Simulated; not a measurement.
Reaction (ligand exchange at the Si–N bond): `BN([SiH3])[SiH2]C` + `N=[C]1[CH2][GeH2]1` → `[SiH3]/N=[C]1/[CH2][GeH2]1` + `BN[SiH2]C`

Gas-phase electronic energies from the program, PBE0-D4/def2-TZVP geometries. CCSD(T)/CBS adds triple-zeta CCSD(T) − MP2 to the extrapolated MP2 energy (def2 sets, frozen cores). This one scheme is used for every species. Functionals use def2-TZVPP. For Ge outer-core shells are correlated without core-valence functions, which leaves a few kJ/mol of doubt a bond. Scalar relativity is left out up to krypton. Each species was taken in one conformer, which may not be the lowest.

```tsv
level	ΔE (kJ/mol)
PBE0	-15.2
SCS-MP2/def2-QZVPP	-10.1
```

(1) What does CCSD(T)/CBS give? (An estimate is asked.)

Largest T1 diagnostic among the species: 0.014.

Results:

(1) Computed: -8.8 kJ/mol. The listed levels differ from it by -6.4, -1.3 kJ/mol.

The D4 term adds +5.5 kJ/mol with B3LYP and +2.9 kJ/mol with PBE0; it sums over pairs of atoms, weighted by their polarisabilities, and B3LYP, whose exchange is more repulsive, gets the larger term. From PBE to PBE0 (25 % exact exchange), in def2-TZVPP and without D4, ΔE moves by +5.2 kJ/mol.

B3LYP here is the variant with VWN-RPA as its local correlation; programs differ in this.

CCSD(T)/CBS has its own doubt, a few kJ/mol and more with outer-core shells, so smaller differences from it don't rank the levels.

Wall-clock times of runs on species here: PBE0-D4/def2-TZVP vibrational analysis (3 runs), 90 s to 3.8 min each. They ran on 2 threads of AMD EPYC 7B13 or AMD EPYC 7R13 (where recorded), plus one NVIDIA H100 GPU for one of the runs. Some shared hosts and GPUs; development build.
